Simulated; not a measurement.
Reactions of C₂H₉NSi₂, SMILES `C=C[SiH2]N[SiH3]`.

Computed with an electronic-structure code on PBE0-D4/def2-TZVP structures; ΔE is electronic, products minus reactants. CCSD(T)/CBS adds triple-zeta CCSD(T) − MP2 to the extrapolated MP2 energy (def2 sets, frozen cores). This one scheme is used for every species. Functionals use def2-TZVPP. Elements past krypton have def2 core potentials. For Ge, In, Sb outer-core shells are correlated without core-valence functions, which leaves a few kJ/mol of doubt a bond. Scalar relativity is left out up to krypton. Each species was taken in one conformer, which may not be the lowest.

```
                                                                               reaction  B2PLYP (kJ/mol)  ωB97M-V (kJ/mol)
               `C=C[SiH2]N[SiH3]` + `C=[N][InH2]` → `C=N[SiH2]N[SiH3]` + `C=[CH][InH2]`              -31               -34
                                    `C=C[SiH2]N[SiH3]` + H₂O → `O[SiH2]N[SiH3]` + `C=C`             -107              -102
                            `C=C[SiH2]N[SiH3]` + `BC#CC` → `CC#C[SiH3]` + `BN[SiH2]C=C`              -65               -65
                  `C=C[SiH2]N[SiH3]` + `[SH][SbH2]` → `C=C[SiH2]S` + `[SiH3][NH][SbH2]`               56                55
            `C=C[SiH2]N[SiH3]` + `NC(S)[SiH2]Cl` → `C=C[SiH2][SiH2]Cl` + `NC(S)N[SiH3]`               97               102
                            `C=C[SiH2]N[SiH3]` + `OBCl` → `C=C[SiH2]B(O)Cl` + `N[SiH3]`               92                90
`C=C[SiH2]N[SiH3]` + `C[SiH2]S[SiH](Cl)Cl` → `C=C[SiH2]S[SiH](Cl)Cl` + `C[SiH2]N[SiH3]`                2                 1
              `C=C[SiH2]N[SiH3]` + `N[SiH](Cl)Cl` → `C=C[SiH2]N[SiH](Cl)Cl` + `N[SiH3]`                5                -1
              `C=C[SiH2]N[SiH3]` + `F[CH2][GeH3]` → `F[SiH2]N[SiH3]` + `C=C[CH2][GeH3]`             -229              -224
  `C=C[SiH2]N[SiH3]` + `O[Si](O)(F)O[SiH3]` → `O[Si](F)(O[SiH3])O[SiH3]` + `C=C[SiH2]N`              -49               -46
```

Q: Give the CCSD(T)/CBS values in the same order. (An estimate is asked.)

A: The calculation gave: -30, -99, -66, 55, 100, 89, 2, 0, -233, -46 kJ/mol.

Largest T1 diagnostic: 0.015, for `C=[N][InH2]`.

Wall times of runs on species here (3 to 14 atoms): PBE0-D4/def2-TZVPP single point (30 runs), 0.2 to 6.5 s each on 2 to 4 threads, plus one NVIDIA H100 GPU for 4 of the runs; PBE0-D4/def2-TZVP vibrational analysis (24 runs), 0.8 s to 5.3 min each on 2 to 4 threads, plus one NVIDIA H100 GPU for one of the runs. They ran on various AMD EPYC, Arm Neoverse and Intel Xeon processors (where recorded). Some hosts and some GPUs were shared with other jobs. The program was a development build.
